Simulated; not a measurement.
All-electron atom: neutral molybdenum in [Kr] 4d5 5d1 (not the ground configuration).

Calculated with a radial shooting solver on a logarithmic mesh with Libxc functionals: Dirac Kohn-Sham, PBEsol, spin-unpolarised, spherical densities, finite nucleus; open shells are shared between the two j in proportion to 2j + 1; Fermi nuclear charge, rms radius 4.4091 fm.

Energy parts (eV):
part                       energy
total                 -110118.074
kinetic                114170.630
electron-nucleus      -265965.425
Hartree                 44979.701
exchange-correlation    -3302.979

Orbitals (lengths in bohr, moments of r in powers of bohr; r(max) is where P^2 peaks):
orbital  occ.  eigenvalue (eV)      <r^4>   r(max)      <r>   <1/r>
1s1/2       2        -19804.01  7.219e-06  0.02288  0.03518   43.53
2s1/2       2        -2799.897   0.001336   0.1298   0.1535   9.907
2p1/2       2        -2576.588  0.0008871   0.1010   0.1308   9.886
2p3/2       4        -2470.129  0.0009931   0.1048   0.1354   9.413
3s1/2       2        -479.5312    0.06903   0.3840   0.4290   3.388
3p1/2       2        -394.5570    0.07150   0.3711   0.4236   3.288
3p3/2       4        -377.0235    0.07858   0.3805   0.4341   3.174
3d3/2       4        -226.6484    0.08218   0.3208   0.4134   2.986
3d5/2       6        -223.3277    0.08474   0.3236   0.4169   2.957
4s1/2       2         -68.1942      2.962   0.9891    1.108   1.235
4p1/2       2         -44.1054      4.657    1.055    1.218   1.111
4p3/2       4         -41.6180      5.171    1.080    1.249   1.077
4d3/2       2          -7.7268      40.42    1.377    1.882  0.7202
4d5/2       3          -7.5114      42.65    1.390    1.905  0.7113
5d3/2     0.4          -0.7158      26100    9.839    10.84  0.1103
5d5/2     0.6          -0.7126      26360    9.873    10.87  0.1100

The highest occupied level is 5d5/2 at -0.713 eV. The electron density at the nucleus is 9.071e+04 e/bohr^3. The density falls to 0.001 e/bohr^3 at r = 4.04 bohr.

Run time: the run behind this took 0.13 s (wall time) on one thread (processor not recorded).
